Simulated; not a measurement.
Gas-phase electronic energies from the program, PBE0-D4/def2-TZVP geometries. CCSD(T)/CBS adds triple-zeta CCSD(T) − MP2 to the extrapolated MP2 energy (def2 sets, frozen cores). This one scheme is used for every species. DFT in def2-TZVPP. One conformer a species, not always the lowest.

`[CH3][AlH][CH]=N` + H–F → `N=[CH][AlH][F]` + CH₄  (ligand exchange at the Al–C bond)

| level | ΔE (kJ/mol) | difference from CCSD(T)/CBS |
| --- | --- | --- |
| PBE-D4 | -188.0 | 4.3 |
| revPBE-D4 | -186.1 | 6.2 |
| r2SCAN-D4 | -199.8 | -7.5 |
| B97M-V | -202.2 | -9.9 |
| PBE0-D4 | -186.6 | 5.7 |
| r2SCAN0-D4 | -196.0 | -3.7 |
| CAM-B3LYP-D4 | -202.1 | -9.8 |
| ωB97M-V | -194.1 | -1.8 |
| PBE | -191.0 | 1.3 |
| r2SCAN0 | -197.2 | -4.9 |
| BHLYP | -205.7 | -13.4 |
| CAM-B3LYP | -205.0 | -12.7 |
| HF/def2-SVP | -208.2 | -15.9 |
| CCSD/def2-SVP | -203.7 | -11.4 |
| MP2/def2-TZVPP | -194.7 | -2.4 |
| CCSD(T)/def2-TZVPP | -193.2 | -0.9 |
| CCSD(T)/CBS | -192.3 | 0 |

Largest T1 diagnostic among the species: 0.013.

At CCSD(T), def2-SVP lies −10.5 kJ/mol from the extrapolated value and def2-TZVPP −0.9 kJ/mol. In def2-TZVPP, CCSD(T) changes the Hartree–Fock value by +15.5 kJ/mol (the triples alone add +1.7 kJ/mol) and MP2 changes it by +14.0 kJ/mol. From r2SCAN to r2SCAN0 (25 % exact exchange), in def2-TZVPP and without D4, ΔE moves by +3.6 kJ/mol.

CCSD(T)/CBS has its own doubt, a few kJ/mol and more with outer-core shells, so smaller differences from it don't rank the levels.

Wall-clock times of runs on species here (2 to 10 atoms): revPBE-D4/def2-TZVPP single point (4 runs), 0.15 to 2.9 s each; CAM-B3LYP-D4/def2-TZVPP single point (4 runs), 0.2 to 6 s each; B97M-V/def2-TZVPP single point (4 runs), 0.45 to 11 s each; PBE0-D4/def2-TZVP vibrational analysis (4 runs), 1.2 s to 2.8 min each. They ran on 2 threads of Arm Neoverse V2 or Intel Xeon at 2.5 GHz (where recorded). Some hosts were shared, and the program was a development build.
